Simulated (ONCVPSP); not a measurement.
## californium (Cf): from the effect back to the setting (ONCV)

Base potential:

ONCVPSP 4.0.1 input, shortened (lines: element, Z, core and valence counts, functional; n l f; lmax; l rc ep ncon nbas qcut; lloc lpopt rc5 dvloc0; l nproj debl; icmod fcfact rcfact), LDA (Perdew-Zunger), scalar-relativistic:

```
  Cf 98.00   14    4        3      upf
    1    0    2.00
    2    0    2.00
    2    1    6.00
    3    0    2.00
    3    1    6.00
    3    2   10.00
    4    0    2.00
    4    1    6.00
    4    2   10.00
    4    3   14.00
    5    0    2.00
    5    1    6.00
    5    2   10.00
    5    3    9.00
    6    0    2.00
    6    1    6.00
    6    2    1.00
    7    0    2.00
    2
    0    2.35    0.00    5    9    6.70
    1    2.10    0.00    4    7    6.60
    2    3.10    0.00    4    9    6.10
    4    3    1.60    0.00
    0    2    1.20
    1    3    1.10
    2    2    1.00
    0    0.00    0.00
```

Cutoffs, loose and tight: the cutoffs (Ha) at which the residual kinetic energy of the hardest occupied pseudo-wave falls to 1 and 0.1 mHa per electron. They do not see the model core or the augmentation charge, which bear on the density cutoff. Test errors are all-electron minus pseudo excitation energies from the reference, over the configurations 6s2 6p6 6d1 7s1; 6s2 6p6 6d1 7s0; 6s2 6p6 6d0 7s0; 6s2 6p6 6d1 7s1.5; variants that change the core or the reference have their own tests. The largest error is taken over the tests solved by every variant that gives reliable tests at all, those not shown here included: 6s2 6p6 6d1 7s0; 6s2 6p6 6d1 7s1; 6s2 6p6 6d1 7s1.5.

Only the scale of all radii (base = 1) is moved (3 further runs of the sweep failed or gave no value and are left out):

| scale of all radii (base = 1) | cutoff, loose | cutoff, tight | bound ghosts | largest test error (meV) |
| --- | --- | --- | --- | --- |
| 0.91 | 16 Ha | 19 Ha | none | +12 |
| 0.97 | 15 Ha | 18 Ha | none | +11 |
| 1.06 | 13 Ha | 16 Ha | none | +10 |
| 1.14 | 12 Ha | 15 Ha | none | +8.7 |
| 1.21 | 11 Ha | 14 Ha | none | +4.0 |
| 1.33 | 8.7 Ha | 13 Ha | none | +13 |

**Question.** One more run gave cutoff, loose: 14 Ha; cutoff, tight: 17 Ha; bound ghosts: none; largest test error (meV): +11. Which value of the scale of all radii (base = 1) was used?

**Answer.** 1.03. The loose cutoff moves one way along this sweep, from 16 Ha at 0.91 to 8.7 Ha at 1.33, which places the run between 0.97 and 1.06.

Time and hardware: 8 timed runs behind this needed 5 to 5.8 s of wall time each (median 5.1 s), on one thread (processor not recorded).
